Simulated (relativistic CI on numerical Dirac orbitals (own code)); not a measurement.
Electric-dipole lines of Th⁸⁸⁺

These numbers are calculated, not measured: Dirac-Coulomb-Breit CI, orbitals from a KLI potential per configuration, QED by a radiative potential, unscaled Slater integrals (own radial code, finite nucleus).

CI space: 1s2, 1s 2s, 1s 2p, 1s 3s, 1s 3p, 1s 3d, 1s 4s, 1s 4p, 1s 4d, 1s 4f, 1s 5s, 1s 5p, 1s 5d, 1s 5f, 1s 5g, 1s 6s, 1s 6p, 1s 6d, 2s2. Levels of other configurations are missing.

| λ vac (nm) | Lower | Upper | A (s⁻¹) | log gf | S velocity/length |
| --- | --- | --- | --- | --- | --- |
| 0.01299 | 1s2 1S_0 [1] | 1s 2p 1P°_1 [7] | 4.68e+16 | -0.45 | 1.00 |
| 0.01356 | 1s2 1S_0 [1] | 1s 2p 3P°_1 [3] | 2.76e+16 | -0.64 | 1.00 |
| 0.05023 | 1s 2p 3P°_1 [3] | 1s 4d 3D_2 [23] | 1.46e+15 | -0.56 | 1.00 |
| 0.05936 | 1s 2p 3P°_2 [6] | 1s 4d 3D_3 [26] | 1.30e+15 | -0.32 | 1.00 |
| 0.06401 | 1s 2s 3S_1 [2] | 1s 3p 3P°_2 [12] | 1.07e+15 | -0.48 | 1.00 |
| 0.06444 | 1s 2p 3P°_1 [3] | 1s 3d 3D_1 [14] | 1.35e+15 | -0.60 | 1.00 |
| 0.06446 | 1s 2p 3P°_1 [3] | 1s 3d 3D_2 [13] | 4.03e+15 | 0.10 | 1.00 |
| 0.06477 | 1s 2p 3P°_0 [5] | 1s 3d 3D_1 [14] | 2.68e+15 | -0.30 | 1.00 |
| 0.06814 | 1s 2s 3S_1 [2] | 1s 3p 3P°_1 [9] | 1.33e+15 | -0.56 | 1.00 |
| 0.07944 | 1s 2p 3P°_2 [6] | 1s 3d 3D_3 [16] | 3.99e+15 | 0.42 | 1.00 |
| 0.07973 | 1s 2p 1P°_1 [7] | 1s 3d 1D_2 [17] | 3.58e+15 | 0.23 | 1.00 |
| 0.15396 | 1s 3p 3P°_2 [12] | 1s 5d 3D_3 [40] | 2.17e+14 | -0.27 | 1.00 |
| 0.15412 | 1s 3d 3D_2 [13] | 1s 5f 3F°_3 [41] | 2.90e+14 | -0.14 | 1.00 |
| 0.15953 | 1s 3d 3D_3 [16] | 1s 5f 3F°_4 [45] | 2.86e+14 | -0.01 | 1.00 |
| 0.15962 | 1s 3d 1D_2 [17] | 1s 5f 1F°_3 [47] | 2.72e+14 | -0.14 | 1.00 |
| 0.18693 | 1s 3p 3P°_1 [9] | 1s 4d 3D_2 [23] | 3.30e+14 | -0.06 | 1.00 |
| 0.22179 | 1s 3p 3P°_2 [12] | 1s 4d 3D_3 [26] | 4.35e+14 | 0.35 | 1.00 |
| 0.22213 | 1s 3d 3D_2 [13] | 1s 4f 3F°_3 [27] | 8.50e+14 | 0.64 | 1.00 |
| 0.22239 | 1s 3d 3D_1 [14] | 1s 4f 3F°_2 [28] | 7.64e+14 | 0.45 | 1.00 |
| 0.22248 | 1s 3p 1P°_1 [15] | 1s 4d 1D_2 [29] | 3.92e+14 | 0.16 | 1.00 |
| 0.23223 | 1s 3d 3D_3 [16] | 1s 4f 3F°_4 [30] | 8.61e+14 | 0.80 | 1.00 |
| 0.23240 | 1s 3d 1D_2 [17] | 1s 4f 1F°_3 [31] | 8.19e+14 | 0.67 | 1.00 |
| 0.30438 | 1s 2s 3S_1 [2] | 1s 2p 3P°_2 [6] | 6.72e+13 | -0.33 | 1.01 |
| 0.41074 | 1s 4p 3P°_1 [19] | 1s 5d 3D_2 [37] | 5.71e+13 | -0.14 | 1.00 |
| 0.47754 | 1s 4p 3P°_2 [22] | 1s 5d 3D_3 [40] | 8.91e+13 | 0.33 | 1.00 |
| 0.47823 | 1s 4d 3D_2 [23] | 1s 5f 3F°_3 [41] | 1.54e+14 | 0.57 | 1.00 |
| 0.47871 | 1s 4d 3D_1 [24] | 1s 5f 3F°_2 [42] | 1.38e+14 | 0.38 | 1.00 |
| 0.47887 | 1s 4p 1P°_1 [25] | 1s 5d 1D_2 [43] | 8.06e+13 | 0.14 | 1.00 |
| 0.49698 | 1s 4d 3D_3 [26] | 1s 5f 3F°_4 [45] | 1.62e+14 | 0.73 | 1.00 |
| 0.49700 | 1s 4f 3F°_3 [27] | 1s 5g 3G_4 [44] | 2.63e+14 | 0.94 | 1.00 |
| 0.49720 | 1s 4f 3F°_2 [28] | 1s 5g 3G_3 [46] | 2.51e+14 | 0.81 | 1.00 |
| 0.49731 | 1s 4d 1D_2 [29] | 1s 5f 1F°_3 [47] | 1.54e+14 | 0.60 | 1.00 |
| 0.50570 | 1s 4f 3F°_4 [30] | 1s 5g 3G_5 [48] | 2.66e+14 | 1.05 | 1.00 |
| 0.50584 | 1s 4f 1F°_3 [31] | 1s 5g 1G_4 [49] | 2.59e+14 | 0.95 | 1.00 |
| 0.54530 | 1s 4p 3P°_2 [22] | 1s 5s 3S_1 [32] | 5.25e+13 | -0.15 | 1.00 |
| 0.87988 | 1s 5p 3P°_2 [36] | 1s 6d 3D_3 [58] | 2.62e+13 | 0.33 | 1.00 |
| 0.88213 | 1s 5p 1P°_1 [39] | 1s 6d 1D_2 [59] | 2.38e+13 | 0.14 | 1.00 |
| 1.0258 | 1s 3s 3S_1 [8] | 1s 3p 3P°_2 [12] | 1.09e+13 | -0.07 | 1.01 |
| 1.0501 | 1s 3p 3P°_1 [9] | 1s 3d 3D_2 [13] | 6.81e+12 | -0.25 | 1.00 |
| 2.4650 | 1s 4s 3S_1 [18] | 1s 4p 3P°_2 [22] | 2.67e+12 | 0.09 | 1.01 |
| 2.5180 | 1s 4p 3P°_1 [19] | 1s 4d 3D_2 [23] | 2.12e+12 | 0.00 | 1.01 |
| 4.8758 | 1s 5s 3S_1 [32] | 1s 5p 3P°_2 [36] | 8.77e+11 | 0.19 | 1.01 |
| 4.9759 | 1s 5p 3P°_1 [33] | 1s 5d 3D_2 [37] | 7.55e+11 | 0.15 | 1.01 |
| 8.5126 | 1s 6s 3S_1 [50] | 1s 6p 3P°_2 [54] | 3.50e+11 | 0.28 | 1.01 |
| 8.6825 | 1s 6p 3P°_1 [51] | 1s 6d 3D_2 [55] | 3.13e+11 | 0.25 | 1.02 |

Terms are leading LS components. Brackets give the number of a level in order of energy, since labels repeat. The list gives strong lines, with weight on those to low levels, among the lowest 59 of 60 levels, so that lines to higher ones, which can be the strongest, are missing. Levels whose partners in the same complex of configurations lie outside the list can be far off, and so can their lines. Rates are taken at the computed energies, electric ones in the length gauge. A velocity-to-length ratio far from 1 marks an uncertain rate.

At this charge energies of transitions that change n are usually good to better than 1 %, and those within a shell (Δn = 0) to a few per cent.

LS names give the leading component of a level, which can be under half, so a name can repeat, a term be missing and a line seem to break the LS rules.

A run of the calculation behind this took 2.2 s (wall time) on one thread (processor not recorded).
